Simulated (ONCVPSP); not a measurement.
Which change was made? (U, ONCV)

```
Element                 : U
Generator               : ONCVPSP 4.0.1
Type                    : optimised norm-conserving Vanderbilt (ONCV)
Functional              : PBE
Relativity              : scalar-relativistic
Frozen core             : [Xe] 4f14 5d10
Valence charge          : 14
Reference configuration : 5f3 6s2 6p6 6d2 7s1
Partial waves           : 6s+7s: rc 2.35 bohr, ncon 4, nbas 7, qcut 5.5 1/bohr, 2 projectors; 6p: rc 1.95 bohr, ncon 5, nbas 10, qcut 4.9 1/bohr, 2 projectors, debl 1.6 Ha; 6d: rc 3.80 bohr, ncon 4, nbas 9, qcut 3.8 1/bohr, 2 projectors, debl 0.7 Ha; 5f: rc 1.15 bohr, ncon 4, nbas 7, qcut 8.4 1/bohr, local
Local potential         : the f channel
Core correction         : polynomial model core, fcfact 0.7
```

Cutoffs, loose and tight: the cutoffs (Ha) at which the residual kinetic energy of the hardest occupied pseudo-wave falls to 1 and 0.1 mHa per electron. They do not see the model core or the augmentation charge, which bear on the density cutoff. Test errors are all-electron minus pseudo excitation energies from the reference, over the configurations 5f3 6s2 6p6 6d1 7s2; 5f3 6s2 6p6 6d1 7s1; 5f3 6s2 6p6 6d1 7s0; 5f4 6s2 6p6 6d1 7s0; variants that change the core or the reference have their own tests.

The base gives: outcome: generated; cutoff, loose: 138 Ha; cutoff, tight: 159 Ha; bound ghosts: s, p; GHOST(+) flags above zero: s, d; largest test error (meV): -98.

(1) After one change the result is: outcome: failed: ERROR pspot: first pseudo wave function has node, program will stop. Which change was it?
A. all radii but the core radius scaled by about 1.25 (s 2.94, p 2.44, d 4.76, f 1.44 bohr)
B. all radii but the core radius scaled by about 0.85 (s 2.00, p 1.66, d 3.24, f 0.98 bohr)
C. all radii but the core radius scaled by about 1.14 (s 2.68, p 2.22, d 4.34, f 1.32 bohr)

Answers

(1) B. The others give: all radii but the core radius scaled by about 1.14 (s 2.68, p 2.22, d 4.34, f 1.32 bohr) → outcome: generated; cutoff, loose: 101 Ha; cutoff, tight: 120 Ha; bound ghosts: s, p, d; GHOST(+) flags above zero: none; largest test error (meV): -101 | all radii but the core radius scaled by about 1.25 (s 2.94, p 2.44, d 4.76, f 1.44 bohr) → outcome: generated; cutoff, loose: 78 Ha; cutoff, tight: 98 Ha; bound ghosts: s, d, p; GHOST(+) flags above zero: none; largest test error (meV): -103.

Cost: 4 timed runs behind this (1 unconverged or failed) lasted 0.24 to 5.9 s of wall time each, on one thread (processor not recorded).
